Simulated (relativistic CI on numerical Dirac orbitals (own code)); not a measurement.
**No⁶⁴⁺: q coefficients and field-shift factors**

These numbers are calculated, not measured: Dirac-Coulomb-Breit CI, KLI orbitals optimised for each configuration, derivatives by finite differences, unscaled Slater integrals, QED left out (own radial code, finite nucleus).

CI space (outside the closed core [Ar] 3d10): 4s2 4p6 4d2, 4s2 4p6 4d 4f, 4s2 4p5 4d3, 4s 4p6 4d2 4f, 4s2 4p6 4f 5s, 4s2 4p6 4f2, 4s 4p6 4f3, 4p6 4d4, 4p5 4d5. Double excitations out of closed p, d and f shells are left out; levels of such configurations are missing from the list, as are those of other unlisted configurations, and high levels can miss mixing partners.

With x = (α/α₀)² − 1 an excitation energy changes as ω = ω₀ + qx; K = 2q/ω₀ is the relative enhancement. Terms are leading LS components, so labels can repeat. The field-shift factor is F = δν/δ⟨r²⟩ for the transition from the lowest level.

Lowest level 4s2 4p6 4d2 3F_2.

```tsv
Level	ω₀ (cm⁻¹)	q (cm⁻¹)	K	F (GHz/fm²)
4s2 4p6 4d2 3P_0	115506	9486	0.164	2.74
4s2 4p6 4d2 3F_3	797623	851800	2.14	119
4s2 4p6 4d2 3P_2	848395	852000	2.01	121
4s2 4p6 4d2 3P_1	869409	855600	1.97	122
4s2 4p6 4d2 1G_4	871769	852400	1.96	122
4s2 4p6 4d2 3F_4	1636369	1.703e+06	2.08	240
4s2 4p6 4d2 1D_2	1677407	1.707e+06	2.04	242
4s2 4p6 4d2 1S_0	1789166	1.707e+06	1.91	242
4s2 4p5 4d3 3D°_2	2149481	196200	0.183	136
4s2 4p5 4d3 5D°_1	2187729	211500	0.193	143
4s2 4p5 4d3 3P°_0	2196259	195200	0.178	144
4s2 4p5 4d3 3F°_3	2211614	193900	0.175	134
4s2 4p5 4d3 5F°_3	2887577	1.041e+06	0.721	251
```

At this charge energies of transitions that change n are usually good to better than 1 %, and those within a shell (Δn = 0) to a few per cent.
